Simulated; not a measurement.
Method: the program with CAM-B3LYP-D3(BJ)/def2-TZVPD. No frequencies were computed at this level; a stability line speaks of the orbitals, not of the geometry.

Input:
```yaml
crystal:
  periodic: [false, false, false]
  atoms:
    - { symbol: C, position_ang: [2.49534, -0.229644, 0.010754] }
    - { symbol: N, position_ang: [1.327005, -0.280176, 0.005639] }
    - { symbol: Si, position_ang: [-0.414323, -0.379616, -0.012372] }
    - { symbol: O, position_ang: [-1.037165, 1.095821, -0.222765] }
    - { symbol: H, position_ang: [-0.73984, -0.95837, 1.285791] }
    - { symbol: H, position_ang: [-0.800618, -1.092424, -1.213022] }
    - { symbol: H, position_ang: [-0.833386, 1.847851, 0.327063] }
basis:
  gaussian: { orbitals: def2-tzvpd }
hamiltonian:
  xc: cam_b3lyp
  dispersion: d3bj
relax:
  max_steps: 150
```

Output:

```
WARN dft: RAYON_NUM_THREADS=2 ignored (pool sized by the plan → 2); use --threads N
Functional definition: CAM-B3LYP
974 factors; their error is unknown
382 factors; integrals over basis functions are off by at most 7.6e-6 eV
mean field evaluation 1: about -12495.1402 eV, gradient 6.5e1 eV
mean field evaluation 2: about -12490.8130 eV, gradient 8.1e1 eV
mean field evaluation 4: about -12501.7774 eV, gradient 3.0e0 eV
mean field evaluation 8: about -12501.7964 eV, gradient 1.6e-1 eV
mean field evaluation 16: about -12501.8081 eV, gradient 4.0e-5 eV
mean field -12501.80808817 eV, -459.4329732105 hartree, gradient 1.3e-5 eV, S^2 0.000000; 0 other end points of the search recorded, 0 dependent functions left out
reference -12501.80821888 eV, -459.4329780139 hartree; 19, 19 occupied and 165, 165 virtual orbitals, 974 factors
relax step   1: F+E_penalty+E_count = -12501.91571069 eV  Δ(F+E_penalty+E_count) = +0.000e0 eV  max|allowed force component| = 4.444e-1 eV/Å  Δτ_max = 0.0000 Å  (31 SCF iters, accepted)
these checks for a lower state are left out or cut short: starts, cluster_reference, orbital_swaps, neighbouring_geometries, increment
974 factors; their error is unknown
382 factors; integrals over basis functions are off by at most 7.7e-6 eV
mean field -12501.83720453 eV, -459.4340432169 hartree, gradient 1.3e-5 eV, S^2 0.000000; 0 other end points of the search recorded, 0 dependent functions left out
reference -12501.83733541 eV, -459.4340480266 hartree; 19, 19 occupied and 165, 165 virtual orbitals, 974 factors
relax step   2: F+E_penalty+E_count = -12501.94448148 eV  Δ(F+E_penalty+E_count) = -2.877e-2 eV  max|allowed force component| = 1.329e-1 eV/Å  Δτ_max = 0.0557 Å  (35 SCF iters, accepted)
these checks for a lower state are left out or cut short: starts, cluster_reference, orbital_swaps, neighbouring_geometries, increment
974 factors; their error is unknown
382 factors; integrals over basis functions are off by at most 7.7e-6 eV
mean field evaluation 32: about -12501.8392 eV, gradient 1.3e-5 eV
mean field -12501.83916613 eV, -459.4341153045 hartree, gradient 1.3e-5 eV, S^2 0.000000; 0 other end points of the search recorded, 0 dependent functions left out
reference -12501.83929706 eV, -459.4341201159 hartree; 19, 19 occupied and 165, 165 virtual orbitals, 974 factors
relax step   3: F+E_penalty+E_count = -12501.94643628 eV  Δ(F+E_penalty+E_count) = -1.955e-3 eV  max|allowed force component| = 8.296e-2 eV/Å  Δτ_max = 0.0155 Å  (35 SCF iters, accepted)
these checks for a lower state are left out or cut short: starts, cluster_reference, orbital_swaps, neighbouring_geometries, increment
974 factors; their error is unknown
382 factors; integrals over basis functions are off by at most 7.6e-6 eV
mean field -12501.84081860 eV, -459.4341760314 hartree, gradient 1.3e-5 eV, S^2 0.000000; 0 other end points of the search recorded, 0 dependent functions left out
reference -12501.84094955 eV, -459.4341808440 hartree; 19, 19 occupied and 165, 165 virtual orbitals, 974 factors
relax step   4: F+E_penalty+E_count = -12501.94814887 eV  Δ(F+E_penalty+E_count) = -1.713e-3 eV  max|allowed force component| = 1.130e-1 eV/Å  Δτ_max = 0.0276 Å  (36 SCF iters, accepted)
these checks for a lower state are left out or cut short: starts, cluster_reference, orbital_swaps, neighbouring_geometries, increment
974 factors; their error is unknown
382 factors; integrals over basis functions are off by at most 7.5e-6 eV
mean field -12501.84159182 eV, -459.4342044468 hartree, gradient 1.3e-5 eV, S^2 0.000000; 0 other end points of the search recorded, 0 dependent functions left out
reference -12501.84172281 eV, -459.4342092604 hartree; 19, 19 occupied and 165, 165 virtual orbitals, 974 factors
relax step   5: F+E_penalty+E_count = -12501.94893786 eV  Δ(F+E_penalty+E_count) = -7.890e-4 eV  max|allowed force component| = 1.471e-2 eV/Å  Δτ_max = 0.0186 Å  (34 SCF iters, accepted)
these checks for a lower state are left out or cut short: starts, cluster_reference, orbital_swaps, neighbouring_geometries, increment
974 factors; their error is unknown
382 factors; integrals over basis functions are off by at most 7.5e-6 eV
mean field -12501.84175346 eV, -459.4342103868 hartree, gradient 1.3e-5 eV, S^2 0.000000; 0 other end points of the search recorded, 0 dependent functions left out
reference -12501.84188445 eV, -459.4342152006 hartree; 19, 19 occupied and 165, 165 virtual orbitals, 974 factors
relax step   6: F+E_penalty+E_count = -12501.94905883 eV  Δ(F+E_penalty+E_count) = -1.210e-4 eV  max|allowed force component| = 2.537e-2 eV/Å  Δτ_max = 0.0109 Å  (35 SCF iters, accepted)
these checks for a lower state are left out or cut short: starts, cluster_reference, orbital_swaps, neighbouring_geometries, increment
974 factors; their error is unknown
382 factors; integrals over basis functions are off by at most 7.4e-6 eV
mean field -12501.84187421 eV, -459.4342148244 hartree, gradient 1.3e-5 eV, S^2 0.000000; 0 other end points of the search recorded, 0 dependent functions left out
reference -12501.84200519 eV, -459.4342196379 hartree; 19, 19 occupied and 165, 165 virtual orbitals, 974 factors
relax step   7: F+E_penalty+E_count = -12501.94914752 eV  Δ(F+E_penalty+E_count) = -8.869e-5 eV  max|allowed force component| = 1.099e-2 eV/Å  Δτ_max = 0.0125 Å  (35 SCF iters, accepted)
these checks for a lower state are left out or cut short: starts, cluster_reference, orbital_swaps, neighbouring_geometries, increment
974 factors; their error is unknown
382 factors; integrals over basis functions are off by at most 7.5e-6 eV
mean field evaluation 64: about -12501.8419 eV, gradient 4.6e-5 eV
mean field -12501.84190275 eV, -459.4342158731 hartree, gradient 1.3e-5 eV, S^2 0.000000; 0 other end points of the search recorded, 0 dependent functions left out
reference -12501.84203373 eV, -459.4342206868 hartree; 19, 19 occupied and 165, 165 virtual orbitals, 974 factors
relax step   8: F+E_penalty+E_count = -12501.94916113 eV  Δ(F+E_penalty+E_count) = -1.361e-5 eV  max|allowed force component| = 4.356e-3 eV/Å  Δτ_max = 0.0038 Å  (36 SCF iters, accepted)
974 factors; their error is unknown
382 factors; integrals over basis functions are off by at most 7.5e-6 eV
mean field -12501.84190274 eV, -459.4342158731 hartree, gradient 5.8e-5 eV, S^2 0.000000; 1 other end points of the search recorded, 0 dependent functions left out
reference -12501.84203373 eV, -459.4342206868 hartree; 19, 19 occupied and 165, 165 virtual orbitals, 974 factors
Total energy: -12501.94929212 eV, -459.4381623598 hartree
Atom 0 at     2.512676    -0.240019     0.005695 Å, force     0.003071    -0.000446     0.000084 eV/Å
Atom 1 at     1.347650    -0.284781    -0.017429 Å, force    -0.004356    -0.000291    -0.000583 eV/Å
Atom 2 at    -0.393082    -0.349233    -0.031624 Å, force     0.000227    -0.000336     0.000986 eV/Å
Atom 3 at    -1.007453     1.139760    -0.254614 Å, force    -0.000199     0.000341    -0.000189 eV/Å
Atom 4 at    -0.776241    -0.934765     1.261941 Å, force     0.000591     0.000190    -0.000105 eV/Å
Atom 5 at    -0.802281    -1.160014    -1.180256 Å, force     0.001067     0.000313    -0.000186 eV/Å
Atom 6 at    -0.884255     1.832494     0.397375 Å, force    -0.000401     0.000229    -0.000007 eV/Å
Dipole moment:    -0.551249     0.086726     0.224187 e Å
```

Cost: around 40 core-seconds (rough).
